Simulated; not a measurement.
Reactions of C₅H₈AlClO₃, SMILES `CC1=CC(C)=[O+][Al-]([OH])([Cl])[O]1`.

Calculated with an electronic-structure code (gas phase, PBE0-D4/def2-TZVP geometries, no zero-point term in ΔE). CBS: MP2 limit from def2 TZ/QZ plus the TZ coupled-cluster correction, frozen cores. This one scheme is used for every species, atoms too. For atomizations the MP2-based limit and the directly extrapolated one differ by several kJ/mol either way, and by 10 to 25 for some Ge, Se and Sn compounds, so smaller differences from it don't rank the levels. No spin–orbit coupling; open shells (•) take unrestricted orbitals. Spin–orbit coupling would lower the free atoms: a little for Al, C, Cl, O. Each species was taken in one conformer, which may not be the lowest.

| reaction | CCSD(T)/CBS(def2) (kJ/mol) |
| --- | --- |
| `CC1=CC(C)=[O+][Al-]([OH])([Cl])[O]1` + `OB(O)F` → `CC1=CC(C)=[O+][B-](O)(F)O1` + `[OH][Al]([OH])[Cl]` | ? |
| `CC1=CC(C)=[O+][Al-]([OH])([Cl])[O]1` + `[OH][Al]([OH])[F]` → `CC1=CC(C)=[O+][Al-]([OH])([F])[O]1` + `[OH][Al]([OH])[Cl]` | -3 |
| `CC1=CC(C)=[O+][Al-]([OH])([Cl])[O]1` + CH₄ → `CC1=CC(C)=[O+][Al-]([CH3])([OH])[O]1` + HCl | 179 |
| `CC1=CC(C)=[O+][Al-]([OH])([Cl])[O]1` → Al• + 5 C• + Cl• + 8 H• + 3 O• | 7914 |
| `CC1=CC(C)=[O+][Al-]([OH])([Cl])[O]1` + HCl → `CC1=CC(C)=[O+][Al-]([Cl])([Cl])[O]1` + H₂O | ? |
| `CC1=CC(C)=[O+][Al-]([OH])([Cl])[O]1` + `CB(F)C[SiH3]` → `[OH][Al]([Cl])[CH2][SiH3]` + `CC1=CC(C)=[O+][B-](C)(F)O1` | 106 |
| `CC1=CC(C)=[O+][Al-]([OH])([Cl])[O]1` + H–F → `CC1=CC(C)=[O+][Al-]([OH])([F])[O]1` + HCl | -21 |
| `CC1=CC(C)=[O+][Al-]([OH])([Cl])[O]1` + H₂O → `CC1=CC(C)=[O+][Al-]([OH])([OH])[O]1` + HCl | 38 |

(1) Fill in the missing values. (An estimate is asked.)

Largest T1 diagnostic: 0.018, for Al•.

Results:

(1) The program gave: `CC1=CC(C)=[O+][Al-]([OH])([Cl])[O]1` + `OB(O)F` → `CC1=CC(C)=[O+][B-](O)(F)O1` + `[OH][Al]([OH])[Cl]`: +135.6 kJ/mol; `CC1=CC(C)=[O+][Al-]([OH])([Cl])[O]1` + HCl → `CC1=CC(C)=[O+][Al-]([Cl])([Cl])[O]1` + H₂O: -40.5 kJ/mol.

Wall times of runs on species here (2 to 21 atoms): PBE0-D4/def2-TZVP relaxation (16 runs), 0.65 to 57 s each on 2 to 4 threads, plus one NVIDIA H100 GPU for 7 of the runs; PBE0-D4/def2-TZVP vibrational analysis (9 runs), 0.8 s to 2.4 min each on 2 to 4 threads. They ran on various AMD EPYC, Arm Neoverse and Intel Xeon processors (where recorded). Some hosts and some GPUs were shared, and the program was a development build.
